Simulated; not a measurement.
Born–Oppenheimer molecular dynamics of CH7ClMgN2 (12 atoms, charge 0, multiplicity 1). It starts from a rough guess of a transition structure, not a stationary point.

All numbers below come from UKS PBE-D4/STO-3G.

* ensemble: NVE (velocity Verlet)
* time step: 0.5 fs
* steps asked: 150
* starting velocities drawn for: 300 K
* seed: 138471

First frame:

```xyz
12
Properties=species:S:1:pos:R:3
Mg -1.488 0.271 -1.387
N 0.610 -0.579 -0.388
C 0.589 -1.345 0.839
Cl -3.491 -0.498 -1.328
H 0.483 0.740 -0.170
N -0.099 1.948 -0.211
H 1.440 -0.797 -0.929
H -0.287 -1.053 1.423
H 0.536 -2.425 0.656
H 1.488 -1.151 1.444
H -0.286 2.279 0.724
H 0.507 2.610 -0.672
```

**Question.** How far do the bonds stretch over the last three quarters of this one trajectory? (Pairs bonded in most of those frames.)

**Answer.** 
| bond | mean (Å) | spread (Å) | shortest | longest |
| --- | --- | --- | --- | --- |
| Mg1–N2 | 1.934 | 0.077 | 1.79 | 2.03 |
| Mg1–Cl4 | 2.155 | 0.165 | 1.88 | 2.35 |
| Mg1–H5 | 1.940 | 0.055 | 1.87 | 2.16 |
| Mg1–N6 | 1.868 | 0.096 | 1.72 | 2.07 |
| N2–C3 | 1.532 | 0.124 | 1.36 | 1.75 |
| N2–H5 | 1.248 | 0.073 | 1.15 | 1.52 |
| N2–H7 | 1.066 | 0.041 | 1.00 | 1.13 |
| C3–H8 | 1.111 | 0.011 | 1.09 | 1.13 |
| C3–H9 | 1.115 | 0.036 | 1.06 | 1.17 |
| C3–H10 | 1.114 | 0.016 | 1.09 | 1.14 |
| N6–H11 | 1.063 | 0.050 | 0.98 | 1.14 |
| N6–H12 | 1.058 | 0.025 | 1.01 | 1.10 |

Mean temperature of the second half: 1171 K. The conserved energy stayed within 0.43 meV per atom of its start (net change -0.23 meV per atom), so the integration is sound. The system heated up, since it started high on the potential surface and ran downhill. A run of 0.075 ps of so small a system gives no equilibrium averages. The orbitals stay closed-shell, which can raise the energy where a bond breaks towards radicals; this wasn't checked here. Limits of this set-up: minimal basis.

The run took 9.4 min on 1 thread of Arm Neoverse V2, on a shared host, peak memory 0.12 GiB.
